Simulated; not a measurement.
`[NH2][Zn][AlH][Cl]` + `N[SiH3]` → `[SiH3][NH][AlH][Cl]` + `[NH2][ZnH]` at 600 K and 1 bar (cleavage of the Al–Zn bond).

Calculated with an electronic-structure code (gas phase, PBE0-D4/def2-TZVP geometries, no zero-point term in ΔE). CCSD(T)/CBS adds triple-zeta CCSD(T) − MP2 to the extrapolated MP2 energy (def2 sets, frozen cores). This one scheme is used for every species. Scalar relativity is left out up to krypton. One conformer a species, not always the lowest.

```csv
species,CCSD(T)/CBS energy (Eh),H − E (kJ/mol),S (J/(mol·K))
`[NH2][Zn][AlH][Cl]`,-2536.75835,144.1,454.8
`N[SiH3]`,-346.80422,170.6,320.8
`[SiH3][NH][AlH][Cl]`,-1048.70845,190.5,440.3
`[NH2][ZnH]`,-1834.88092,113.5,307.4
```

H − E and S are ideal-gas, rigid-rotor, harmonic terms from PBE0-D4/def2-TZVP, for one conformer and one mirror image of each species. 1 Eh = 2625.50 kJ/mol, R = 8.31446 J/(mol·K).

Q: By hand: ΔE, ΔH, ΔS and ΔG.

A: ΔE = (-1048.70845) + (-1834.88092) − (-2536.75835) − (-346.80422) = -0.02680 Eh = -70.4 kJ/mol. Δ(H − E) = 190.5 + 113.5 − 144.1 − 170.6 = -10.7, so ΔH = -81.1 kJ/mol. ΔS = 440.3 + 307.4 − 454.8 − 320.8 = -27.9 J/(mol·K). ΔG = -81.1 − 600 × (-27.9)/1000 = -64.4 kJ/mol.

Q: By hand: the equilibrium constant, and the temperature at which ΔG would vanish if ΔH and ΔS stayed fixed.

A: log₁₀ K = −ΔG/(RT ln 10) = 5.6. ΔG = 0 at ΔH/ΔS = 2907 K, far beyond where these terms or the molecules hold.

ΔH outweighs TΔS. A doubt of 5 kJ/mol in ΔE shifts log₁₀ K by 0.4 here. Other conformers and mirror images would add mixing entropy, several J/(mol·K) or more a flexible species. Modes under 60 cm⁻¹, often nearly free rotors, make the harmonic entropy too high. These are equilibria of isolated gas molecules and say nothing of rates. Largest T1 diagnostic: 0.016 (customary marks: 0.02 for closed shells, 0.045 for open ones).

Wall times of runs on species here (5 to 9 atoms): PBE0-D4/def2-TZVP relaxation (4 runs), 4 s to 1.9 min each; PBE0-D4/def2-TZVP vibrational analysis (4 runs), 15 s to 3.2 min each. They ran on 2 to 4 threads of Arm Neoverse V1 or Arm Neoverse V2 (where recorded). Some hosts were shared, and the program was a development build.
